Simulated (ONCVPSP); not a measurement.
## BLYP ONCV dataset for bismuth, fully relativistic all-electron reference.

bismuth, optimised norm-conserving Vanderbilt (ONCV), made with ONCVPSP 4.0.1 (BLYP, fully relativistic). Core [Xe] 4f14 5d10, reference 6s2 6p3. Waves: 6s: rc 1.50 bohr, ncon 4, nbas 8, qcut 3.6 1/bohr, 2 projectors, debl 1.1 Ha; 6p: rc 2.05 bohr, ncon 4, nbas 8, qcut 4.3 1/bohr, 3 projectors, debl 1.5 Ha; d scattering state at 0.11 Ha: rc 1.95 bohr, ncon 4, nbas 8, qcut 5.7 1/bohr, 2 projectors, debl 1.9 Ha. Local part: polynomial inside 1.00 bohr (lpopt 1, dvloc0 0 Ha). Core correction: Teter function, fcfact 3.5, rcfact 1.75.

Open shells are filled in proportion to 2j + 1.

All-electron outer shells of the reference configuration (BLYP, scalar-relativistic, ld1.x):

```json
{"shell": "5p", "level (eV)": "-95.62", "outermost node (bohr)": "0.48", "outermost maximum (bohr)": "0.86"}
{"shell": "5d", "level (eV)": "-26.85", "outermost node (bohr)": "0.51", "outermost maximum (bohr)": "1.03"}
{"shell": "6s", "level (eV)": "-14.37", "outermost node (bohr)": "0.98", "outermost maximum (bohr)": "1.86"}
{"shell": "6p", "level (eV)": "-4.46", "outermost node (bohr)": "1.14", "outermost maximum (bohr)": "2.44"}
```

Task: Does this generation succeed?

Result: No. ONCVPSP 4.0.1 stopped with "optimize: ERROR ps0norm > uunorm, code will stop": the continuity conditions at rc already need more norm inside rc than the all-electron wave has, so norm conservation cannot be met. It happened in the s channel.

Timing: the ONCVPSP run behind this lasted 0.45 s of wall time on one thread (processor not recorded).
